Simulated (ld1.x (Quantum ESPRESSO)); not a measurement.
Pseudopotential generation for Ac: TM, LDA (PZ), scalar-relativistic.

Ac, norm-conserving Troullier–Martins (Kleinman–Bylander form), made with ld1.x (Quantum ESPRESSO) 7.5 (LDA (PZ), scalar-relativistic). Core [Rn], reference 6d1 7s2 7p0. Waves: 7s (bound): rc 3.35 bohr; 7p (bound, empty): rc 4.15 bohr; 6d (bound): rc 1.15 bohr; 5f channel at 0.3 Ry: rc 3.60 bohr. Local part: all-electron potential smoothed inside 3.50 bohr (lloc = -1). Core correction: Bessel-smoothed model core, default radius (core density twice the valence density).

**Question.** Is a potential produced?

**Answer.** No. ld1.x (Quantum ESPRESSO) 7.5 stopped with "run_pseudo: Errors in PS-KS equation": the pseudo-atom solver did not find the valence states with the expected number of nodes, which is the usual sign of a ghost state. The 6d radius of 1.15 bohr lies inside the outermost node of the all-electron wave at 1.17 bohr. Before that it printed "Warning: n=3, l=2 expected 0 nodes, found 3".

Time and hardware: the run behind this lasted 1.1 s of wall time on one thread (processor not recorded).
